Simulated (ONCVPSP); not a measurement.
# Transferability test, ONCV potential for gadolinium

Gd, optimised norm-conserving Vanderbilt (ONCV), made with ONCVPSP 4.0.1 (PBEsol, fully relativistic). Core [Kr] 4d10 5s2, reference 4f7 5p6 5d1 6s2. Waves: 6s: rc 3.40 bohr, ncon 4, nbas 8, qcut 1.8 1/bohr, 2 projectors, debl 3.8 Ha; 5p: rc 2.30 bohr, ncon 4, nbas 9, qcut 6.5 1/bohr, 2 projectors, debl 3.4 Ha; 5d: rc 3.60 bohr, ncon 4, nbas 8, qcut 4 1/bohr, 2 projectors, debl 0.5 Ha; 4f: rc 0.80 bohr, ncon 4, nbas 8, qcut 19.8 1/bohr, 2 projectors, debl 0.3 Ha. Local part: polynomial inside 0.60 bohr (lpopt 5, dvloc0 0 Ha). Core correction: polynomial model core, fcfact 0.2.

Open shells are filled in proportion to 2j + 1.

In the f channel the program set the typed energies aside and used -0.308, 0.250 Ha (j = l + 1/2; the other j can differ).

Energies are relative to the spin-unpolarised reference configuration 4f7 5p6 5d1 6s2; without spin polarisation the order of configurations can differ from experiment. Not all tests gave a result: 1 of 4 tests not solved or not reliable.

```tsv
valence configuration	charge	ΔE all-electron (eV)	error AE − PS (meV)
4f7 5p6 5d1 6s1	+1	6.675	-4.9
4f7 5p6 5d1 6s0	+2	18.721	-20
4f8 5p6 5d1 6s0	+1	4.095	-403
```

Note: ghosts flagged at negative energy: s at -902.5 eV, s at -78.5 eV, p3/2 at -393.5 eV, d5/2 at -139.0 eV, p1/2 at -352.0 eV and 1 more; GHOST(+) flagged for s at 97.6 eV. A true bound ghost makes a file unfit for plane-wave use.

Run time: the ONCVPSP run behind this needed 36 s of wall time on one thread (processor not recorded).
